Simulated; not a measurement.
Reactions of CH$_{5}$NSSi, SMILES `S[SiH]1CN1`.

Gas-phase electronic energies from the program, PBE0-D4/def2-TZVP geometries. CBS: MP2 limit from def2 TZ/QZ plus the TZ coupled-cluster correction, frozen cores. This one scheme is used for every species, atoms too. Functionals use def2-TZVPP. Open shells (•) are unrestricted, without spin–orbit coupling. Spin–orbit coupling would lower the free atoms: a little for C, S, Si. Bonds to Ge are less sure, by a few kJ/mol each and by 10 to 20 or more in all where they break to atoms, as the def2 sets lack core-valence functions. Scalar relativity is left out up to krypton. Each species was taken in one conformer, which may not be the lowest.

| reaction | ωB97M-V (eV) | CCSD(T)/CBS(def2) (eV) |
| --- | --- | --- |
| `S[SiH]1CN1` → C• + 5 H• + N• + S• + Si• | 31.91 | 31.66 |
| `S[SiH]1CN1` + H–F → `F[SiH]1CN1` + H₂S | -0.78 | -0.71 |
| `S[SiH]1CN1` + NH₃ → `N[SiH]1CN1` + H₂S | 0.01 | 0.04 |
| `S[SiH]1CN1` → `[SiH3]NC=S` | -0.19 | -0.23 |
| `S[SiH]1CN1` + `C[SiH](S)CS` → `SC[SiH]1CN1` + `C[SiH](S)S` | -0.05 | -0.03 |
| `S[SiH]1CN1` + PH₃ → `P[SiH]1CN1` + H₂S | 0.46 | 0.43 |
| `S[SiH]1CN1` → `N[SiH2]C=S` | 0.03 | -0.08 |
| `S[SiH]1CN1` → `NC1[SiH2]S1` | 0.24 | 0.19 |
| `S[SiH]1CN1` → `C1N[SiH2]S1` | -0.60 | -0.63 |
| `S[SiH]1CN1` + `CO[SiH2][GeH3]` → `[GeH3][SiH]1CN1` + `CO[SiH2]S` | -0.06 | -0.07 |

Largest T1 diagnostic: 0.017, for `[SiH3]NC=S`.

Wall-clock times of runs on species here (2 to 13 atoms): PBE0-D4/def2-TZVPP single point (18 runs), 0.15 to 7 s each on 2 to 4 threads; PBE0-D4/def2-TZVP vibrational analysis (15 runs), 1.2 s to 4 min each on 2 to 4 threads, plus one NVIDIA H100 GPU for one of the runs. They ran on various AMD EPYC, Arm Neoverse and Intel Xeon processors (where recorded). Some hosts and some GPUs were shared with other jobs. The program was a development build.
